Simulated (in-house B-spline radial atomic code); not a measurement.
# Mt⁷⁺: [Rn] (5f5/2)6 (5f7/2)7 (6d5/2)2 (9g7/2)1 (an excited or competing configuration)

All numbers are computed (Dirac-Hartree-Fock, average of the jj configuration; Fermi nucleus of rms radius 6.01962 fm) with an all-electron radial atomic-structure program (B-spline basis), not measured.

Screening seen three ways: the hydrogenic charge with the same mean radius, Z_r = [3n² - l(l+1)]/(2<r>), the one with the same energy, Z_e = n√(-2ε), and Slater's rules. Values are occupation-weighted means over j. An effective charge above Z reflects the relativistic contraction of the inner shells.

```
shell  electrons   ε (eV)  <r> (bohr)     Z_r     Z_e  Slater
   1s          2  -178920     0.01034  145.04  114.68  108.70
   2s          2   -36187     0.04244  141.38  103.14  104.85
   2p          6   -28935      0.0418  119.62   92.23  104.85
   3s          2  -9805.6       0.112  120.52   80.54   97.75
   3p          6  -7810.2      0.1191  104.94   71.88   97.75
   3d         10  -6064.3      0.1121   93.68   63.34   87.85
   4s          2  -2889.1      0.2407   99.73   58.29   81.25
   4p          6  -2223.9       0.264   87.13   51.14   81.25
   4d         10  -1576.6      0.2764   75.97   43.06   69.85
   4f         14  -1031.1       0.264   68.19   34.82   58.45
   5s          2  -830.04      0.4819   77.81   39.05   51.35
   5p          6  -605.39      0.5455   66.91   33.35   51.35
   5d         10  -373.45      0.6256   55.15   26.20   37.85
   6s          2  -236.86      0.9887   54.62   25.03   20.20
   5f         13  -174.77      0.7539   41.79   17.92   26.80
   6p          6  -169.49       1.172   45.21   21.18   20.20
   6d          2  -104.98       1.526   33.43   16.67    9.65
   9g          1  -11.471       12.74    8.75    8.26       -
```

The least bound orbital is 9g7/2 at -11.47 eV, and it is also the most diffuse (<r> = 12.74 bohr). The part-filled 5f shell lies below the filled 6p shell in orbital energy.

For the 1s electron the small component carries 19.2 % of the norm, the zero-frequency Breit interaction raises the level by 947.5 eV, self-energy by 733.9 eV, and vacuum polarisation lowers it by 244 eV.

Cost: the calculation behind this took 1.6 s of wall time on one thread (processor not recorded).
